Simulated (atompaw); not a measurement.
## Pu (Z = 94): PAW (atompaw) pseudisation with LDA (PW92), scalar-relativistic reference atom.

Input for atompaw 4.2.0.5:

```
Pu 94
LDA-PW scalarrelativistic loggrid 2001 logderivrange -6 5 276
7 7 6 5 0 0
7 0 1
7 1 1
6 2 0
5 3 6
0 0 0
c
c
c
c
c
v
v
c
c
c
c
v
v
c
c
c
v
c
v
3
3.00 2.70 2.30 2.85
n
n
y
1.95
n
y
0.55
n
custom rrkj vanderbiltortho gaussian
bessel
2.55
3.00
3.00
3.00
0.90
3.00
1.10
3.00
PWSCFOUT
UPFDX 0.0125d0 UPFXMIN -7.d0 UPFZMESH 94.d0
END
```

Command:

```bash
atompaw < Pu.input > Pu.log
```

Output (summary file):

```
[... start of the log left out ...]
         rc =    3.0127401460094938
        irc =         1529
   rc_shape =    2.7145791888974058
    rc_vloc =    2.3136884743874284
    rc_core =    2.8697280898626132
   Vloc: truncated form - Vps(r)=A.sin(qr)/r for r<rc
   Projector type: RRKJ pseudization + Vanderbilt ortho.
   Gaussian compensation charge shape with gausstol =   1.0000E-04

 Number of basis functions     8
 No.   n  nodes  l      Energy         Cp coeff         Occ
  1    6    5    0   -0.3735280E+01 -0.9384138E+00  0.2000000E+01
  2    7    6    0   -0.3685859E+00  0.6385421E+01  0.1000000E+01
  3    6    4    1   -0.1771119E+01 -0.1426549E+01  0.6000000E+01
  4    7    5    1   -0.1286967E+00 -0.5919928E+01  0.1000000E+01
  5    6    3    2   -0.1945154E+00 -0.2764023E+01  0.0000000E+00
  6  999    4    2    0.1950000E+01 -0.8116104E+01  0.0000000E+00
  7    5    1    3   -0.2678570E+00 -0.1172820E+00  0.6000000E+01
  8  999    2    3    0.5500000E+00  0.4145687E+01  0.0000000E+00

 Eigenvalues of overlap operator (in the basis of projectors):
    1       -8.79442198E+05
    2        1.81258503E-01
    3        3.67787364E-01
    4        4.33738211E-01
    5        4.06260522E+00
    6        1.88920939E+01
    7        1.95954481E+01
    8        2.72130610E+02

The overlap operator has at least one negative eigenvalue!
It might be not positive definite...
Program is stopping.
This probably means that your projectors are too similar
or that your PAW basis is incomplete.
Advice: try to change your input parameters (f.i. : reference energies).
```

The run stopped because the overlap operator built from these waves and projectors is not positive definite.

The run took about 15 s on one core of a shared server CPU.
